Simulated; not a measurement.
The cluster C₂₂⁺, 22 atoms. Hardware: 2 threads of AMD EPYC 7R13 on a shared host and a share (18 GiB) of an NVIDIA H100 80GB HBM3.

Correlated methods freeze 22 core orbitals. Single mean-field runs in def2-TZVP are fitted with def2-universal-jkfit.

Question: How many basis functions does each of these runs have, and roughly what does it cost? PBE0-D4/def2-TZVP, charge 1 doublet, energy, from earlier orbitals; PBE-D4/def2-TZVP, charge 1 doublet, energy and forces, from earlier orbitals; r2SCAN-D4/def2-TZVP, charge 1 doublet, energy, from earlier orbitals; PBE-D4/def2-SVP, charge 1 doublet, energy, from earlier orbitals; MP2/def2-SVP, charge 1 doublet, energy, from earlier orbitals; PBE-D4/def2-SVP, charge 1 doublet, energy with a search over starts; HSE06-D4/def2-TZVP, charge 1 doublet, energy, from earlier orbitals; r2SCAN-D4/def2-SVP, charge 1 doublet, relaxation, 10 steps; RPA@PBE/def2-SVP, charge 1 doublet, energy, from earlier orbitals; PBE0-D4/def2-SVP, charge 1 doublet, energy, from earlier orbitals.

Answer: Other jobs shared the machine, so times can vary by a factor of up to 3.

| run | functions | fitting or Cholesky vectors | wall time | peak host memory (GiB) |
| --- | --- | --- | --- | --- |
| MP2/def2-SVP, charge 1 doublet, energy, from earlier orbitals | 308 | 3230 | 4 s | 0.95 |
| PBE-D4/def2-SVP, charge 1 doublet, energy, from earlier orbitals | 308 | 3476 | 5.5 s | 1 |
| PBE0-D4/def2-SVP, charge 1 doublet, energy, from earlier orbitals | 308 | 3230 | 6 s | 1.1 |
| RPA@PBE/def2-SVP, charge 1 doublet, energy, from earlier orbitals | 308 | 3230 | 7 s | 1.9 |
| PBE-D4/def2-TZVP, charge 1 doublet, energy and forces, from earlier orbitals | 682 | 1650 | 8.1 s | 1.1 |
| PBE0-D4/def2-TZVP, charge 1 doublet, energy, from earlier orbitals | 682 | 1650 | 8.5 s | 1.1 |
| HSE06-D4/def2-TZVP, charge 1 doublet, energy, from earlier orbitals | 682 | 1650 | 9 s | 1.3 |
| r2SCAN-D4/def2-TZVP, charge 1 doublet, energy, from earlier orbitals | 682 | 1650 | 11 s | 1.3 |
| PBE-D4/def2-SVP, charge 1 doublet, energy with a search over starts | 308 | 3476 | 23 s | 1.2 |
| r2SCAN-D4/def2-SVP, charge 1 doublet, relaxation, 10 steps | 308 | 3476 | 50 s | 1.1 |
